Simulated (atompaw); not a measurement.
## What the settings do to the PAW (atompaw) potential of Cf

Base potential:

- Element: Cf (Z = 98)
- Generator: atompaw 4.2.0.5
- Type: PAW
- Functional: PBE
- Relativity: scalar-relativistic
- Frozen core: [Xe] 4f14 5d10
- Valence charge: 20
- Reference configuration: 5f10 6s2 6p6 6d0.5 7s1.5 7p0
- Partial waves: 6s (bound); 7s (bound); 6p (bound); 7p (bound, empty); 6d (bound); 6d channel at 2.65 Ry; 5f (bound); 5f channel at 0.3 Ry
- Local potential: ultrasoft scheme with l = 4 at 0.5 Ry, radius 2.70 bohr
- Core correction: smooth core density matched at 2.95 bohr
- Augmentation charge: besselshape compensation charge, radius 2.30 bohr; PAW radius 3.00 bohr; waves and projectors: bloechl

All-electron outer shells of the reference configuration (PBE, scalar-relativistic, ld1.x):

```csv
shell,level (eV),outermost node (bohr),outermost maximum (bohr)
5p,-262.13,0.37,0.63
5d,-126.36,0.39,0.71
6s,-56.19,0.69,1.18
6p,-24.06,0.79,1.44
7s,-3.99,1.56,3.29
5f,-3.98,0.38,0.87
7p,-0.94,2.06,5.16
6d,-0.78,0.95,2.44
```

Cutoffs, loose and tight: the cutoffs (Ry, on a coarse ladder) from which the occupation-weighted sum of valence levels, in a spherical-Bessel basis at the reference potential, stays within 10 and 1 mRy of its value at 400 Ry. They see the waves, projectors and local potential, not the compensation charge or the core. A dash means not determined.

| change | outcome | cutoff, loose | cutoff, tight | bound ghosts |
| --- | --- | --- | --- | --- |
| base | generated | 30 Ry | 40 Ry | none |
| core correction smooth core density matched at 2.78 bohr | generated | 30 Ry | 40 Ry | none |
| reference 5f10 6s2 6p6 6d0 7s0 7p0 | generated | 30 Ry | 40 Ry | none |
| waves 6s (bound): rc 1.80 bohr; 7s (bound): rc 1.75 bohr; 6p (bound): rc 2.00 bohr; 7p (bound): rc 2.40 bohr; 6d (bound): rc 3.00 bohr; 6d channel at 2.65 Ry: rc 3.00 bohr; 5f (bound): rc 1.60 bohr; 5f channel at 0.3 Ry: rc 1.60 bohr; augmentation besselshape compensation charge, radius 2.30 bohr; PAW radius 3.00 bohr; waves and projectors: custom rrkj gramschmidtortho | generated | 80 Ry | 120 Ry | none |
| wave 5f channel at 0.3 Ry becomes 5f channel at 0.74 Ry | generated | 30 Ry | 40 Ry | none |
| augmentation besselshape compensation charge, radius 2.04 bohr; PAW radius 3.00 bohr; waves and projectors: bloechl | generated | 30 Ry | 40 Ry | none |
| core [Xe] 4f14 5d10 6s2, valence charge 18; reference 5f10 6p6 6d0 7s2 7p0; waves now 7s (bound); 7s channel at 0.3 Ry; 6p (bound); 7p (bound); 6d (bound); 6d channel at 4.65 Ry; 5f (bound); 5f channel at 3.95 Ry; local potential ultrasoft scheme with l = 4 at 0.5 Ry, radius 1.95 bohr; core correction smooth core density matched at 2.70 bohr; augmentation besselshape compensation charge, radius 2.25 bohr; PAW radius 3.00 bohr; waves and projectors: bloechl | failed: atompaw: The overlap operator has at least one negative eigenvalue! | – | – | – |
| waves 6s (bound): rc 1.80 bohr; 7s (bound): rc 1.75 bohr; 6p (bound): rc 2.00 bohr; 7p (bound): rc 2.40 bohr; 6d (bound): rc 3.00 bohr; 6d channel at 2.65 Ry: rc 3.00 bohr; 5f (bound): rc 1.60 bohr; 5f channel at 0.3 Ry: rc 1.60 bohr; augmentation besselshape compensation charge, radius 2.30 bohr; PAW radius 3.00 bohr; waves and projectors: custom polynom vanderbiltortho | generated | 80 Ry | 120 Ry | none |

Task: What comes out with this change to the base: local potential troulliermartins scheme with l = 4 at 0.5 Ry, radius 2.70 bohr?

Result: outcome: generated; cutoff, loose: 35 Ry; cutoff, tight: 40 Ry; bound ghosts: none.

Run times: 9 timed runs behind this (1 unconverged or failed) lasted 17 to 95 s of wall time each (median 92 s), on one thread (processor not recorded).
